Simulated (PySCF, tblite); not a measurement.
Isomers of C5H12OSSi2, one GFN2-xTB conformer each. Single-point energies are computed at PBE0/pcSseg-1 (PySCF, gas phase, no added dispersion term), electronic only.

| SMILES | GFN2-xTB relative energy (kcal/mol) |
| --- | --- |
| CC#C[Si@@H](O)SC[SiH2]C | 0.3 |
| C=C[SiH2]C[SiH2]OC(C)=S | 0.0 |

Conformers: `[CH3:1][C:2]#[C:3][Si@@H:4]([OH:5])[S:6][CH2:7][SiH2:8][CH3:9]` with C3–Si4–O5–H 85°, C3–Si4–S6–C7 54°, Si4–S6–C7–Si8 -176°, S6–C7–Si8–C9 -60°; `[CH2:1]=[CH:2][SiH2:3][CH2:4][SiH2:5][O:6][C:7]([CH3:8])=[S:9]` with C1–C2–Si3–C4 1°, C2–Si3–C4–Si5 179°, Si3–C4–Si5–O6 179°, C4–Si5–O6–C7 180°, Si5–O6–C7–C8 180°.

What does PBE0/pcSseg-1 give for the same structures?

| SMILES | PBE0/pcSseg-1 E (Eh) | PBE0/pcSseg-1 (kcal/mol) | GFN2-xTB (kcal/mol) | point group |
| --- | --- | --- | --- | --- |
| CC#C[Si@@H](O)SC[SiH2]C | -1249.41017 | 0.0 | 0.3 | C1 |
| C=C[SiH2]C[SiH2]OC(C)=S | -1249.39705 | 8.2 | 0.0 | near Cs |

GFN2-xTB puts C=C[SiH2]C[SiH2]OC(C)=S lowest instead. As drawn, the lower has a C≡C bond and an O–H bond, which the higher lacks; the higher has a C=S bond and a C=C bond outside aromatic rings, which the lower lacks.

Which frontier levels, dipoles and rotational constants go with these structures?

```
                 SMILES  HOMO (eV, PBE0/pcSseg-1)  LUMO (eV)  dipole (D)       A, B, C (MHz)
CC#C[Si@@H](O)SC[SiH2]C                     -6.77      -0.39        2.40  1239, 501.0, 372.7
C=C[SiH2]C[SiH2]OC(C)=S                     -6.60      -1.36        3.19  2878, 334.4, 302.8
```

What happens when harmonic zero-point energies from GFN2-xTB frequencies are added?

| SMILES | ZPE (kcal/mol) | electronic (kcal/mol) | with ZPE (kcal/mol) |
| --- | --- | --- | --- |
| CC#C[Si@@H](O)SC[SiH2]C | 94.2 | 0.0 | 0.0 |
| C=C[SiH2]C[SiH2]OC(C)=S | 93.8 | 8.2 | 7.8 |

The zero-point energies span 0.4 kcal/mol. The order is unchanged.

Wall times with 21 atoms in the input: PBE0/pcSseg-1 NMR shielding in PySCF (2 runs), 62 to 98 s each. They ran on one thread of Arm Neoverse N1 or Arm Neoverse V1. The hosts were shared with other jobs, which can slow a run.
